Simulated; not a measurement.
All-electron atom: the gadolinium ion Gd+ in [Xe] 4f7 5d1 6s1 (the NIST ground configuration).

Calculated with a radial shooting solver on a logarithmic mesh with Libxc functionals: non-relativistic Kohn-Sham, r2SCAN, spin-unpolarised, spherical densities, point nucleus; meta-GGA in the generalised Kohn-Sham scheme; relativity is left out, which matters for an element this heavy.

Energy parts (eV):
total: -294518.85
kinetic: 294430.59
electron-nucleus: -698331.11
Hartree: 115888.30
exchange-correlation: -6506.62

Orbitals (lengths in bohr, moments of r in powers of bohr; <r^-3> diverges for s and p1/2; r(90%) holds 90 % of the orbital's charge):
\begin{tabular}{lrrrrrr}
orbital & occ. & eigenvalue (eV) & <r^-3> & <r^4> & r(90%) & <r^2> \\ \hline
1s & 2 & -47152.89 & - & 1.426e-06 & 0.0421 & 0.0007514 \\
2s & 2 & -7536.211 & - & 0.0002406 & 0.155 & 0.01194 \\
2p & 6 & -7165.754 & 8945 & 0.0001536 & 0.138 & 0.008890 \\
3s & 2 & -1675.180 & - & 0.008921 & 0.380 & 0.07713 \\
3p & 6 & -1510.335 & 1828 & 0.008187 & 0.373 & 0.07231 \\
3d & 10 & -1204.100 & 311.3 & 0.005938 & 0.345 & 0.05790 \\
4s & 2 & -340.4306 & - & 0.2185 & 0.841 & 0.3882 \\
4p & 6 & -275.2843 & 399.8 & 0.2509 & 0.872 & 0.4102 \\
4d & 10 & -159.5069 & 57.62 & 0.3574 & 0.954 & 0.4692 \\
4f & 7 & -19.1043 & 8.672 & 2.060 & 1.40 & 0.8779 \\
5s & 2 & -51.2298 & - & 7.703 & 2.05 & 2.283 \\
5p & 6 & -33.5401 & 53.91 & 12.85 & 2.33 & 2.883 \\
5d & 1 & -8.8944 & 3.563 & 100.7 & 3.91 & 7.256 \\
6s & 1 & -8.5456 & - & 450.0 & 5.70 & 17.52 \\
\end{tabular}

The highest occupied level is 6s at -8.546 eV. Virial ratio -V/T = 2.00030.

Run time: the run behind this took 0.11 s of wall time on one thread (processor not recorded).
